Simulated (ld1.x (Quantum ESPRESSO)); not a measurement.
# Np (Z = 93): TM pseudisation with Wu–Cohen, scalar-relativistic reference atom.

ld1.x (Quantum ESPRESSO) 7.5 input, shortened:

```
&input
   title='Np', zed=93., rel=1, dft='WC', iswitch=3,
   config='[Rn] 5f4 6d1 7s1.5 7p0.5'
 /
 &inputp
   pseudotype=2, tm=.true., lloc=0,
   nlcc=.false.
 /
4
6P  2  1   6.00   0.00  2.10  2.10  0.0
6D  3  2   1.00   0.00  3.35  3.35  0.0
5F  4  3   4.00   0.00  1.60  1.60  0.0
6S  1  0   2.00   0.00  1.30  1.30  0.0
 &test
   configts(1)='5f4 6s2 6p6 6d1 7s1.5 7p0.5'
 /
```

Occupied shells without a wave of their own: 7p, 7s. They enter only through the test configuration that unscreens the potential.

Poles of the logarithmic derivatives, all-electron (AE) and pseudo (PS). s: poles at 0.8 (AE) and 0.8 (PS) Ry. p: poles at -1.8, 2.0 (AE) and -1.8, 1.9 (PS) Ry. d: poles at 0.2, 3.9 (AE) and 0.2, 3.6 (PS) Ry. f: poles at -0.3, 2.4 (AE) and -0.3, 2.5 (PS) Ry. Test radius 3.66 bohr.

* Cutoffs needed: 100 Ry and 160 Ry (the cutoffs (Ry, on a coarse ladder) from which the occupation-weighted sum of valence levels, in a spherical-Bessel basis at the reference potential, stays within 10 and 1 mRy of its value at 400 Ry)
* Ghost test: no extra level below or beside the all-electron valence levels (p, d, f, s tested) (spherical-Bessel basis up to 400 Ry, 20 bohr box)
* Largest excitation error: -277 meV (all-electron minus pseudo) for 5f4 6s2 6p6 6d1 7s0 7p0, out of 7 test configurations

Cost: the calculation behind this took 2.1 s of wall time on one thread (processor not recorded).
